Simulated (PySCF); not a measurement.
# A survey of 33S NMR shifts

Gas phase, equivalent nuclei averaged, a single conformation, non-relativistic. σ from GIAO-PBE0/pcSseg-1; GFN2-xTB geometry; PySCF.

Shieldings were converted by a linear fit to measured shifts: 33S: δ = 158.28 − 0.937σ (rms 33.3 ppm, 20 shifts vs sulfate, solution or neat liquid). Occasional misses reach two or three times the rms, and more in compound classes unlike the fitted ones.

(1) Give the 33S shifts of `O=C(c1cccs1)C(F)(F)F`.

(2) Match the shifts 36, -41, -102, -217, -468, -558 ppm to `C=C(C(Cl)(Cl)Cl)S(C)(=O)=O`, `FCC(F)(F)[SiH2]S`, `C#Cc1pc(C#N)cs1`, `CS[Si@H](F)C(F)F`, `CC[P@@H](=O)c1cccs1`, `FC(F)(F)SC[SiH3]`.

Results:

(1) 
| compound | environment | δ (ppm) |
| --- | --- | --- |
| O=C(c1cccs1)C(F)(F)F | aromatic ring sulfur | -75 |

(2) 36: C#Cc1pc(C#N)cs1 (aromatic ring sulfur); -41: C=C(C(Cl)(Cl)Cl)S(C)(=O)=O (sulfone sulfur); -102: CC[P@@H](=O)c1cccs1 (aromatic ring sulfur); -217: FC(F)(F)SC[SiH3] (sulfide sulfur); -468: CS[Si@H](F)C(F)F (sulfur bonded to C, Si); -558: FCC(F)(F)[SiH2]S (sulfur bonded to Si, H).

Time and hardware: 7 timed runs behind this (PBE0/pcSseg-1 NMR shielding; inputs of 11 to 18 atoms) took 23 to 98 s of wall time each (median 55 s), on one thread of various Arm Neoverse and Intel Xeon processors (where recorded). Some hosts were shared with other jobs, which can slow a run.
